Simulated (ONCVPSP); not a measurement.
# What one change does to a pseudopotential (actinium (Ac), ONCV)

```
Element                 : Ac (Z = 89)
Generator               : ONCVPSP 4.0.1
Type                    : optimised norm-conserving Vanderbilt (ONCV)
Functional              : LDA (Perdew-Wang 92)
Relativity              : scalar-relativistic
Frozen core             : [Xe] 4f14 5d10
Valence charge          : 11
Reference configuration : 6s2 6p6 6d1 7s1 (charge +1)
Partial waves           : 6s+7s: rc 2.55 bohr, ncon 3, nbas 6, qcut 4.6 1/bohr, 2 projectors; 6p: rc 3.05 bohr, ncon 3, nbas 6, qcut 3.7 1/bohr, 2 projectors, debl 1.6 Ha; 6d: rc 4.00 bohr, ncon 4, nbas 9, qcut 4.6 1/bohr, 2 projectors, debl 0.6 Ha; f scattering state at 0.31 Ha: rc 4.05 bohr, ncon 4, nbas 8, qcut 2.6 1/bohr, 3 projectors, debl 3.5 Ha
Local potential         : polynomial inside 2.50 bohr (lpopt 5, dvloc0 2 Ha)
Core correction         : Teter function, fcfact 2.25, rcfact 1.3
```

In the f channel the program set the typed energies aside and used -0.214, 3.286, 6.786 Ha.

Change: local potential polynomial inside 2.50 bohr (lpopt 5, dvloc0 1 Ha).

Cutoffs: the cutoffs (Ha) at which the residual kinetic energy of the hardest occupied pseudo-wave falls to 1 and 0.1 mHa per electron; they do not see the model core or the augmentation charge, which bear on the density cutoff. Errors are all-electron minus pseudo energies relative to the spin-unpolarised reference configuration.

Task: What does the change do?

Result: The potential gets neither clearly harder nor softer (7.2 Ha and 8.8 Ha → 7.2 Ha and 8.8 Ha); the bound ghost in f disappears; the errors of the 4 common tests hardly move; the range in which the s phases agree narrows (upper end 4.2 → 3.1). In the separable form a ghost depends on how the local part lies against the semilocal potential of the channel, so the choice of the local part can create or remove one.

```tsv
quantity	base	changed
cutoff, loose	7.2 Ha	7.2 Ha
cutoff, tight	8.8 Ha	8.8 Ha
bound ghosts	f	none
GHOST(+) flags under 300 eV	f at 86.3 eV, f at 191.8 eV, f at 250.9 eV	f at 85.7 eV, f at 190.7 eV, f at 238.8 eV
error for 6s2 6p6 6d1 7s2, meV [ΔE -6.45 eV]	+1.0	+1.0
error for 6s2 6p6 6d1 7s0, meV [ΔE 11.52 eV]	-4.0	-4.0
error for 6s2 6p6 6d0 7s0, meV [ΔE 28.78 eV]	-3.3	-3.3
error for 5f1 6s2 6p6 6d0 7s1, meV [ΔE 2.39 eV]	+533	+533
s: phases at 2.59 bohr within 0.05 rad from the reference energy up to (Ha; the scan ends near 5)	4.2	3.1
p: phases at 3.10 bohr within 0.05 rad from the reference energy up to (Ha; the scan ends near 5)	2.6	2.5
d: phases at 4.06 bohr within 0.05 rad from the reference energy up to (Ha; the scan ends near 5)	2.0	2.1
f: phases at 4.10 bohr within 0.05 rad from the reference energy up to (Ha; the scan ends near 5)	-0.2	-0.2
rms error of d²Exc/dni dnj with the model core, mHa	2.17	2.17
```

Base: The cutoffs count occupied waves only; projector 3 of the f channel, the hardest unoccupied one, needs 35 Ha at the loose tolerance. These tests converged, but a pseudo level misses the all-electron one widely, so the file describes the atom poorly there or has found another state: 5f1 6s2 6p6 6d0 7s1: 5f by 1.2 eV. Changed file: The cutoffs count occupied waves only; projector 3 of the f channel, the hardest unoccupied one, needs 35 Ha at the loose tolerance. These tests converged, but a pseudo level misses the all-electron one widely, so the file describes the atom poorly there or has found another state: 5f1 6s2 6p6 6d0 7s1: 5f by 1.2 eV. A true bound ghost makes a file unfit for plane-wave use even where its test errors are small: the radial tests pick states by their node count and pass the ghost by.

Time and hardware: of two timed runs behind this, the shorter needed 6.7 s of wall time and the longer 6.8 s, on one thread (processor not recorded).
